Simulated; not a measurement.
Input (RI-MP2/aug-cc-pVTZ):
A basis named .json is the Basis Set Exchange file of that set.

Input:
```yaml
crystal:
  periodic: [false, false, false]
  atoms:
    - {symbol: C, position_ang: [-1.25853333, -0.85987455, 0.30577813]}
    - {symbol: C, position_ang: [-0.27444229, 0.18596863, -0.11936502]}
    - {symbol: F, position_ang: [-0.35540376, 0.41305842, -1.47350774]}
    - {symbol: F, position_ang: [-0.54637870, 1.38993826, 0.48754089]}
    - {symbol: C, position_ang: [1.20446434, -0.10978173, 0.17198250]}
    - {symbol: O, position_ang: [1.58642023, -1.10969521, 0.70727740]}
    - {symbol: H, position_ang: [-1.19047236, -1.01408797, 1.38106963]}
    - {symbol: H, position_ang: [-2.26230202, -0.52916018, 0.04328446]}
    - {symbol: H, position_ang: [-1.03686620, -1.79981813, -0.19625339]}
    - {symbol: H, position_ang: [1.88538849, 0.69578374, -0.16299196]}
basis:
  gaussian:
    orbitals: aug-cc-pVTZ
    fitting: {mean_field: def2-universal-jkfit, correlation: aug-cc-pVTZ-RIFIT.json}
total_charge: 1
magnetization: {spin_polarized: true, initial_magnetization: 1}
correlation: {method: mp2, electrons: outside_noble_gas}
```

End of the output:

```
integrals: 0.68 GiB planned
528 factors; integrals over basis functions are off by at most 9.2e-1 eV
mean field: 1.44 GiB planned
mean field evaluation 1: about -10590.4430 eV, gradient 4.0e1 eV
mean field evaluation 2: about -10594.4271 eV, gradient 2.9e1 eV
mean field evaluation 4: about -10597.2357 eV, gradient 4.1e0 eV
mean field evaluation 8: about -10597.6957 eV, gradient 3.6e-1 eV
mean field -10597.69991570 eV, -389.4582885231 hartree, gradient 2.3e-6 eV, S^2 0.784348; 0 other end points of the search recorded, 0 dependent functions left out
6 core orbitals not correlated
820 factors; their error is unknown
reference -10597.69991570 eV, -389.4582885231 hartree; 18, 17 occupied and 344, 345 virtual orbitals, 820 factors
second order -32.15599822 eV of doubles, -0.00000000 eV of singles
Total energy: -10629.85591393 eV, -390.6399996617 hartree
```

This state (charge 1, doublet) is run at the relaxed geometry of the species with charge 0 and multiplicity 1.
